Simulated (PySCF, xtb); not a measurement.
In(Cl)2(NHMe) (CH₄Cl₂InN), SMILES C[NH][In]([Cl])[Cl]. One conformer was computed; it need not be the lowest.

Harmonic wavenumbers (cm⁻¹) from xtb with GFN2-xTB at its own minimum, in rising order: 49, 56, 75, 78, 191, 212, 272, 311, 380, 661, 1013, 1045, 1099, 1279, 1401, 1464, 1468, 2890, 2947, 2978, 3289.

### Question
What does PBE-D3(BJ)/def2-SVP run with PySCF 2.14.0 give at its own minimum? (Estimate from the structure and the level; the computed values follow.)

### Answer
56, 73, 86, 119, 151, 242, 333, 372, 444, 588, 1043, 1080, 1095, 1308, 1391, 1413, 1437, 2915, 2978, 3046, 3480. Paired by order, the mean absolute difference is 43 cm⁻¹ and the zero-point energies are 33.1 and 33.8 kcal/mol.
